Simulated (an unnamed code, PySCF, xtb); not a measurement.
Reaction R1 + 2 R2 → P1, each structure at its B3LYP-D3(BJ)/def2-TZVP stationary point, reached from a drawn start (curvature not checked).
R1, O2Ti (SMILES [O]=[Ti]=[O]) (charge 0, multiplicity 1, Z-matrix in Å and degrees):
```
Ti
O 1 1.6408
O 1 1.6408 2 111.95
```
P1, H4O4Ti (SMILES [OH][Ti]([OH])([OH])[OH]) (charge 0, multiplicity 1):
```xyz
9

Ti     0.0575     0.1296     0.0277
O      1.1551     1.0631     1.1334
H      1.7723     0.7508     1.8001
O      1.0198    -1.0329    -0.9751
H      0.9148    -1.9815    -1.0854
O     -0.8155     1.3177    -1.0204
H     -0.9044     1.3766    -1.9751
O     -1.1246    -0.8493     0.9898
H     -2.0749    -0.7740     1.1050
```
R2, H2O (SMILES O) (charge 0, multiplicity 1):
```csv
atom,x (Å),y (Å),z (Å)
O,0.0000,0.0000,0.3896
H,0.0000,0.7650,-0.1949
H,0.0000,-0.7650,-0.1949
```

P less R. No zero-point or thermal terms; no spin–orbit coupling. One arrangement of each flexible species, with no search for the lowest.

Correlated levels freeze the cores.

Programs: the unnamed code with Gaussian orbitals; PySCF for the D3/D4 terms; xtb for the GFN methods. All values are computed, each at the level named.

### Question
One of these levels gives -4.905 eV for the reaction energy. Which?
A. MP2/def2-QZVPP
B. GFN1-xTB
C. B2PLYP-D3(BJ)/def2-TZVPP

### Answer
C, B2PLYP-D3(BJ)/def2-TZVPP. The others give -5.527 (GFN1-xTB), -4.385 (MP2/def2-QZVPP)
